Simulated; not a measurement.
A set of 12 reactions (group exchange), with CCSD(T)/CBS values in kJ/mol:

```
                                                                               reaction      ΔE
`[GaH2][CH]1C[CH2][GeH2]1` + `[NH2][AlH2]` → `[NH2][AlH][GaH2]` + `C1[CH2][GeH2][CH2]1`   -14.0
          `[F][GeH2][AlH2]` + `N#CCC(F)(F)F` → `[F][GeH2][C](F)(F)F` + `N#C[CH2][AlH2]`    21.3
                                      `C[BH][GaH][CH3]` + `CF` → `CBCF` + `[CH3][GaH2]`   -17.0
                              `B[SiH](C)CF` + `CC[SiH2]F` → `B[SiH](F)CC` + `C[SiH2]CF`     2.8
                                    `CC(C)O[SiH](F)F` + `CF` → `F[SiH](F)F` + `COC(C)C`   -48.5
                      `C[BH][GaH][CH3]` + `[SiH3]BCl` → `CBB([SiH3])Cl` + `[CH3][GaH2]`    -9.3
  `C[SiH]([AlH2])Cl` + `[CH3][GeH]([F])[F]` → `[CH3][Ge]([F])([F])[AlH2]` + `C[SiH2]Cl`   -29.5
                  `C[Se][SiH2]Cl` + `[BH2][Zn][OH]` → `C[BH][Zn][OH]` + `Cl[SiH2][SeH]`   -45.9
                                      `C=CS[SiH3]` + `ClCBr` → `C=CC(Cl)Br` + `[SiH3]S`   -21.4
                                                       `OCBBr` + `C#C` → `C#CBCO` + HBr    38.0
                                                    `CCCCCCCO` + CH₄ → `CCCCCCCC` + H₂O   -41.9
         `[CH3][Sc]([NH2])[NH2]` + `CC(C)C(C)O` → `[NH2][Sc]([NH2])[OH]` + `CC(C)C(C)C`  -224.7
```

Isolated molecules relaxed with PBE0-D4/def2-TZVP; ΔE leaves out vibrations. CBS: MP2 limit from def2 TZ/QZ plus the TZ coupled-cluster correction, frozen cores. This one scheme is used for every species. DFT in def2-TZVPP. B3LYP here is the variant with VWN-RPA as its local correlation; programs differ in this. For Br, Ga, Ge, Sc, Se outer-core shells are correlated without core-valence functions, which leaves a few kJ/mol of doubt a bond. Scalar relativity is left out up to krypton. Each species was taken in one conformer, which may not be the lowest.

**Question.** Give the mean, mean absolute and largest difference (level minus CCSD(T)/CBS, kJ/mol) for: B3LYP-D4, ωB97X-V, ωB97M-V, B2PLYP, r2SCAN, PBE0, HF/def2-TZVPP, MP2/def2-TZVPP, CCSD/def2-TZVPP, CCSD(T)/def2-TZVPP, HF/def2-QZVPP, SCS-MP2/def2-QZVPP, HF/CBS(def2), MP2/CBS(def2). (Estimate.)

**Answer.** Computed: 
```json
{"level": "B3LYP-D4", "mean": "-1.4", "mean absolute": "5.8", "largest": "10.7"}
{"level": "ωB97X-V", "mean": "-0.7", "mean absolute": "4.5", "largest": "10.0"}
{"level": "ωB97M-V", "mean": "-1.8", "mean absolute": "5.0", "largest": "-11.8"}
{"level": "B2PLYP", "mean": "-1.7", "mean absolute": "4.3", "largest": "9.6"}
{"level": "r2SCAN", "mean": "-2.0", "mean absolute": "6.2", "largest": "11.0"}
{"level": "PBE0", "mean": "-1.1", "mean absolute": "6.5", "largest": "-18.6"}
{"level": "HF/def2-TZVPP", "mean": "0.3", "mean absolute": "7.7", "largest": "-17.2"}
{"level": "MP2/def2-TZVPP", "mean": "-1.5", "mean absolute": "3.8", "largest": "-12.0"}
{"level": "CCSD/def2-TZVPP", "mean": "-0.3", "mean absolute": "2.1", "largest": "-5.7"}
{"level": "CCSD(T)/def2-TZVPP", "mean": "-0.1", "mean absolute": "1.6", "largest": "4.1"}
{"level": "HF/def2-QZVPP", "mean": "-0.1", "mean absolute": "7.9", "largest": "-17.3"}
{"level": "SCS-MP2/def2-QZVPP", "mean": "-0.8", "mean absolute": "2.5", "largest": "-7.2"}
{"level": "HF/CBS(def2)", "mean": "-0.2", "mean absolute": "7.9", "largest": "-17.3"}
{"level": "MP2/CBS(def2)", "mean": "-1.4", "mean absolute": "4.1", "largest": "11.3"}
```

The largest T1 diagnostic in the set is 0.017, for `[BH2][Zn][OH]` (customary mark 0.02).

CCSD(T)/CBS is a level of theory with its own doubt, and the functionals carry their triple-zeta basis error, so these figures describe this set and don't rank the functionals.

Wall-clock times of runs on species here (2 to 26 atoms): PBE0-D4/def2-TZVPP single point (45 runs), 0.2 to 9 s each on 2 to 6 threads, plus one NVIDIA H100 GPU for 6 of the runs; B97M-V/def2-TZVPP single point (40 runs), 0.55 to 15 s each on 2 to 6 threads, plus one NVIDIA H100 GPU for 5 of the runs; CCSD(T)/def2-QZVPP single point (8 runs), 1.4 to 77 s each on 2 threads, plus one NVIDIA H100 GPU for 2 of the runs; wB97M-V/def2-TZVPP single point (45 runs), 0.55 to 21 s each on 2 to 6 threads, plus one NVIDIA H100 GPU for 6 of the runs; PBE0-D4/def2-TZVP relaxation (45 runs), 0.8 s to 1.8 min each on 2 to 6 threads, plus one NVIDIA H100 GPU for 8 of the runs; PBE0-D4/def2-TZVP vibrational analysis (36 runs), 0.8 s to 3.7 min each on 2 to 4 threads, plus one NVIDIA H100 GPU for 3 of the runs. They ran on various AMD EPYC, Arm Neoverse and Intel Xeon processors (where recorded). Some hosts and some GPUs were shared with other jobs. The program was a development build.
